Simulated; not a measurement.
Calculated with an electronic-structure code (gas phase, PBE0-D4/def2-TZVP geometries, no zero-point term in ΔE). CCSD(T)/CBS adds triple-zeta CCSD(T) − MP2 to the extrapolated MP2 energy (def2 sets, frozen cores). This one scheme is used for every species. DFT in def2-TZVPP. B3LYP here is the variant with VWN-RPA as its local correlation; programs differ in this. Elements past krypton have def2 core potentials. For In outer-core shells are correlated without core-valence functions, which leaves a few kJ/mol of doubt a bond. Each species was taken in one conformer, which may not be the lowest.

`[CH3][In]([SH])[Cl]` + NH₃ → `[CH3][In]([NH2])[Cl]` + H₂S  (ligand exchange at the In–S bond)

Question: Is it downhill or uphill in electronic energy at CCSD(T)/CBS, and by how much? (Best estimate.)

Answer: The calculation gave: Uphill: ΔE = +0.84 eV.

Question: What do these levels give: BLYP-D4, r2SCANh-D4, ωB97X-V, ωB97M-V, revPBE, B3LYP? (An estimate is asked.)

Answer: the program gave: BLYP-D4 0.85, r2SCANh-D4 0.91, ωB97X-V 0.83, ωB97M-V 0.86, revPBE 0.89, B3LYP 0.86 eV.

Largest T1 diagnostic among the species: 0.013.

From BLYP to BHLYP (50 % exact exchange), in def2-TZVPP and without D4, ΔE moves by +0.05 eV. In def2-TZVPP, CCSD(T) changes the Hartree–Fock value by −0.07 eV (the triples alone add +0.00 eV) and MP2 changes it by −0.04 eV.

Wall-clock times of runs on species here (3 to 9 atoms): BLYP-D4/def2-TZVPP single point (4 runs), 0.2 to 1.9 s each; PBE0-D4/def2-TZVP vibrational analysis (4 runs), 2.9 s to 2 min each. They ran on 2 to 4 threads of AMD EPYC 7R13 or Arm Neoverse V1 (where recorded). Some hosts were shared, and the program was a development build.
